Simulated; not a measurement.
Np I, configuration [Rn] 5f5 7s2 (not the ground configuration).

Method: Dirac Kohn-Sham, PBE, spin-unpolarised, spherical densities, point nucleus; open shells are shared between the two j in proportion to 2j + 1; computed with a radial shooting solver on a logarithmic mesh with Libxc functionals.

Energy parts (eV):
total: -785849.75
kinetic: 970459.87
electron-nucleus: -2035838.10
Hartree: 292823.78
exchange-correlation: -13295.30

Orbitals (lengths in bohr, moments of r in powers of bohr; r(max) is where P^2 peaks; r(90%) holds 90 % of the orbital's charge):
| orbital | occ. | eigenvalue (eV) | r(max) | r(90%) |
|---|---|---|---|---|
| 1s1/2 | 2 | -118935.3 | 0.007950 | 0.0249 |
| 2s1/2 | 2 | -22299.95 | 0.04771 | 0.0880 |
| 2p1/2 | 2 | -21503.49 | 0.03396 | 0.0762 |
| 2p3/2 | 4 | -17461.29 | 0.04303 | 0.0899 |
| 3s1/2 | 2 | -5646.430 | 0.1348 | 0.214 |
| 3p1/2 | 2 | -5285.858 | 0.1247 | 0.206 |
| 3p3/2 | 4 | -4351.735 | 0.1427 | 0.232 |
| 3d3/2 | 4 | -3786.056 | 0.1097 | 0.207 |
| 3d5/2 | 6 | -3597.810 | 0.1144 | 0.214 |
| 4s1/2 | 2 | -1445.819 | 0.2998 | 0.450 |
| 4p1/2 | 2 | -1283.101 | 0.2958 | 0.453 |
| 4p3/2 | 4 | -1038.247 | 0.3305 | 0.505 |
| 4d3/2 | 4 | -780.7123 | 0.3181 | 0.512 |
| 4d5/2 | 6 | -735.8642 | 0.3281 | 0.527 |
| 4f5/2 | 6 | -397.2590 | 0.2784 | 0.534 |
| 4f7/2 | 8 | -385.4630 | 0.2828 | 0.542 |
| 5s1/2 | 2 | -320.2867 | 0.6215 | 0.922 |
| 5p1/2 | 2 | -256.7296 | 0.6391 | 0.967 |
| 5p3/2 | 4 | -198.1024 | 0.7111 | 1.08 |
| 5d3/2 | 4 | -105.4533 | 0.7669 | 1.24 |
| 5d5/2 | 6 | -96.7652 | 0.7905 | 1.28 |
| 5f5/2 | 2.14286 | -1.8359 | 1.022 | 2.51 |
| 5f7/2 | 2.85714 | -0.9628 | 1.044 | 2.71 |
| 6s1/2 | 2 | -46.9830 | 1.326 | 2.07 |
| 6p1/2 | 2 | -28.8484 | 1.450 | 2.36 |
| 6p3/2 | 4 | -19.6753 | 1.653 | 2.75 |
| 7s1/2 | 2 | -3.8545 | 3.546 | 6.15 |

The highest occupied level is 5f7/2 at -0.963 eV. The density falls to 0.001 e/bohr^3 at r = 5.29 bohr. Summed over all electrons, <r^2> = 100.7 bohr^2, which gives a Langevin (diamagnetic) susceptibility term of -79.7 x 10^-6 cm^3/mol.

Run on one thread of a shared host, so times are rough (Arm Neoverse V2): 0.23 s of CPU time, 0.23 s wall, 16 iterations on 2728 mesh points.
